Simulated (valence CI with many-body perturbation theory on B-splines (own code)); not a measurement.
## Ac56+: key properties

Method: relativistic CI+MBPT: five valence electrons over a frozen Dirac-Fock core [Ar] 3d10, a basis of 11 s, 11 p, 10 d, 8 f, 5 g, 2 h functions for each j, with the one-electron correlation potential Σ1, the two-electron term Σ2, the three-electron term Σ3, Breit, model QED; selected CI, second order for the rest, scaled by the run's own slope (own B-spline code, finite nucleus).

The last digits are not significant, and no measured levels were compared; by estimate large intervals hold to a few tenths of a per cent, small ones and those within an open d or f shell to about a per cent. Among the levels kept, up to 2100 cm⁻¹ of a level comes from second order outside the variational space, and about a tenth of that is noise between levels of different J, which matters for small intervals.

Levels are named by their leading jj configuration (3d3/2^4 stands for four electrons in 3d with j = 3/2), which in mixed levels can hold well under half, so a name can repeat and another be missing.

Rates and lifetimes use the calculated energies. Strong lines usually hold to 10 to 20 %, long lifetimes can be off by a factor of two.

Task: What is the ground level?

Result: (4s^2 4p1/2^2 4p3/2) J=3/2, composition 48 % 4s²4p³ ²P° + 27 % 4s²4p³ ²D° + 24 % 4s²4p³ ⁴S°, g = 1.342.

Task: What is the ionisation energy?

Result: 3481.6 eV; NIST lists 3479 ± 5 eV (theoretical).

Task: How well does LS coupling describe the low levels?

Result: Among the lowest 20 levels the leading LS term, summed over configurations, holds 55 % on average. For single configurations the figures are 54 % in LS and 97 % in jj coupling. Terms mix most in the J = 5/2 level at 2190.6 × 10³ cm⁻¹, where the leading one holds 34 %.

Task: Where does the other parity begin?

Result: At (4s^2 4p1/2^2 4d3/2) J=3/2, 1684.1 × 10³ cm⁻¹.

Task: Among levels below 7826.0 × 10³ cm⁻¹, which E1 lines absorb most strongly from the ground level?

Result: to (4s^2 4p1/2 4p3/2 4d3/2) J=5/2 at 2.562 nm, f = 0.789; to (4s^2 4p1/2 4p3/2 4d3/2) J=3/2 at 2.549 nm, f = 0.713; to (4s 4p1/2^2 4p3/2^2) J=3/2 at 3.011 nm, f = 0.304.

Task: Name the longest-lived excited levels whose lifetime is computed, and their main decay.

Result: (4s^2 4p1/2 4p3/2 4d5/2) J=9/2 at 4183.3 × 10³ cm⁻¹ lives 147 ns, mostly by E2 to (4s^2 4p1/2^2 4d5/2) J=5/2; (4s^2 4p1/2 4p3/2^2) J=5/2 at 2072.1 × 10³ cm⁻¹ lives 24.2 ns, mostly by M1 to (4s^2 4p1/2^2 4p3/2) J=3/2; (4s^2 4p1/2 4p3/2^2) J=1/2 at 2144.9 × 10³ cm⁻¹ lives 10.8 ns, mostly by M1 to (4s^2 4p1/2^2 4p3/2) J=3/2.

Run time: the run behind this took 9.5 min of wall time on one thread of Arm Neoverse N1. The host was shared with other jobs, which can slow a run.
